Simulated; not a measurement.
Results of a calculation; reference values are marked as such.
Mt, configuration [Rn] 5f14 6d7 7s2 (a chosen configuration; the ground configuration is not known).

Code: a radial shooting solver on a logarithmic mesh with Libxc functionals. Model: scalar-relativistic Kohn-Sham, r2SCAN, spin-unpolarised, spherical densities, finite nucleus; meta-GGA in the generalised Kohn-Sham scheme; Fermi nuclear charge, rms radius 6.02 fm (estimated from 0.836 A^(1/3) + 0.57 fm).

Energy parts (hartree):
| part | energy |
|---|---|
| total | -43594.8718 |
| kinetic | 56391.7315 |
| electron-nucleus | -115015.4787 |
| Hartree | 15676.1717 |
| exchange-correlation | -647.2962 |

Orbitals (lengths in bohr, moments of r in powers of bohr; r(max) is where P^2 peaks):
1s: occ. 2; eigenvalue (hartree) -6565.271; r(max) 0.005667; <1/r> 174.5
2s: occ. 2; eigenvalue (hartree) -1320.163; r(max) 0.03617; <1/r> 41.25
2p: occ. 6; eigenvalue (hartree) -1010.986; r(max) 0.03305; <1/r> 30.23
3s: occ. 2; eigenvalue (hartree) -351.6264; r(max) 0.1042; <1/r> 14.81
3p: occ. 6; eigenvalue (hartree) -268.5973; r(max) 0.1118; <1/r> 11.82
3d: occ. 10; eigenvalue (hartree) -215.0346; r(max) 0.09258; <1/r> 10.67
4s: occ. 2; eigenvalue (hartree) -99.02301; r(max) 0.2311; <1/r> 6.476
4p: occ. 6; eigenvalue (hartree) -72.07193; r(max) 0.2561; <1/r> 5.355
4d: occ. 10; eigenvalue (hartree) -51.58195; r(max) 0.2588; <1/r> 4.797
4f: occ. 14; eigenvalue (hartree) -32.14856; r(max) 0.2192; <1/r> 4.438
5s: occ. 2; eigenvalue (hartree) -24.83290; r(max) 0.4637; <1/r> 3.035
5p: occ. 6; eigenvalue (hartree) -16.01393; r(max) 0.5270; <1/r> 2.514
5d: occ. 10; eigenvalue (hartree) -8.65058; r(max) 0.5807; <1/r> 2.142
5f: occ. 14; eigenvalue (hartree) -1.86940; r(max) 0.6531; <1/r> 1.681
6s: occ. 2; eigenvalue (hartree) -4.18031; r(max) 0.9340; <1/r> 1.355
6p: occ. 6; eigenvalue (hartree) -1.90698; r(max) 1.135; <1/r> 1.037
6d: occ. 7; eigenvalue (hartree) -0.22254; r(max) 1.530; <1/r> 0.6596
7s: occ. 2; eigenvalue (hartree) -0.30725; r(max) 2.277; <1/r> 0.4747

The highest occupied level is 6d at -6.056 eV. The density falls to 0.001 e/bohr^3 at r = 4.52 bohr. Summed over all electrons, <r^2> = 81.40 bohr^2, which gives a Langevin (diamagnetic) susceptibility term of -64.5 x 10^-6 cm^3/mol. The electron density at the nucleus is 3.074e+07 e/bohr^3 (large components only).

Timing: the run behind this took 0.13 s (wall time) on one thread (processor not recorded).
